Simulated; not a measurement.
Geometry optimisation, RHF/6-31G*.

Input file:

```yaml
crystal:
  periodic: [false, false, false]
  atoms:
    - { symbol: B, position_ang: [-0.058372, 0.194333, 0.156343] }
    - { symbol: C, position_ang: [-0.047745, 0.182115, 1.748399] }
    - { symbol: H, position_ang: [-0.973211, -0.201889, 2.175219] }
    - { symbol: H, position_ang: [0.791355, -0.374817, 2.14964] }
    - { symbol: H, position_ang: [0.056496, 1.20369, 2.109449] }
    - { symbol: Cl, position_ang: [1.488275, 0.422785, -0.732558] }
    - { symbol: "N", position_ang: [-1.239283, 0.237978, -0.586618] }
    - { symbol: H, position_ang: [-2.140589, 0.235013, -0.161757] }
    - { symbol: H, position_ang: [-1.254855, 0.353912, -1.574698] }
    - { symbol: O, position_ang: [0.05345, -2.403247, 0.475348] }
    - { symbol: H, position_ang: [-0.708429, -2.629937, -0.041628] }
    - { symbol: H, position_ang: [-0.292093, -2.086337, 1.32456] }
basis:
  gaussian: { orbitals: "6-31G*" }
hamiltonian:
  xc: hf
relax:
  f_tol: 0.03
  max_steps: 50
```

Run as:

```bash
$ dft run input.yaml --threads 1 --pin off --max-ram 2048MiB --backend cpu --events-out ev --progress --plain --runs-dir out
```

Question: Where does it end, and by what steps?

Answer: The forces met the threshold. After 21 steps the energy has fallen by 0.219 eV; H12 moved furthest, 1.21 Å.

```csv
step,energy less start (eV),largest force component (eV/Å),accepted
0,0.0000,1.142,yes
1,-0.1066,0.427,yes
2,-0.1114,1.531,yes
3,-0.1100,1.753,no
4,-0.1556,0.983,yes
5,-0.1758,0.561,yes
6,-0.1879,0.280,yes
7,-0.1971,0.305,yes
8,-0.1881,0.645,no
9,-0.2025,0.123,yes
10,-0.2072,0.086,yes
11,-0.2004,0.596,no
12,-0.2110,0.036,yes
13,-0.2139,0.182,yes
14,-0.2140,0.307,yes
15,-0.2159,0.264,yes
16,-0.2172,0.079,yes
17,-0.2179,0.062,yes
18,-0.2181,0.102,yes
19,-0.2183,0.073,yes
20,-0.2184,0.058,yes
21,-0.2185,0.023,yes
```

```xyz
12
Properties=species:S:1:pos:R:3
B -0.050 0.457 0.205
C 0.001 0.523 1.779
H -0.968 0.347 2.240
H 0.693 -0.224 2.157
H 0.365 1.490 2.116
Cl 1.430 0.835 -0.741
N -1.189 0.098 -0.519
H -2.076 -0.019 -0.080
H -1.229 0.125 -1.515
O -0.089 -2.992 0.427
H -0.476 -2.318 -0.116
H -0.737 -3.189 1.089
```

Whether the end is a true minimum wasn't checked by a vibrational analysis.

Run time: 73 s on 1 thread of Arm Neoverse V1, on a shared host, peak memory 0.18 GiB.
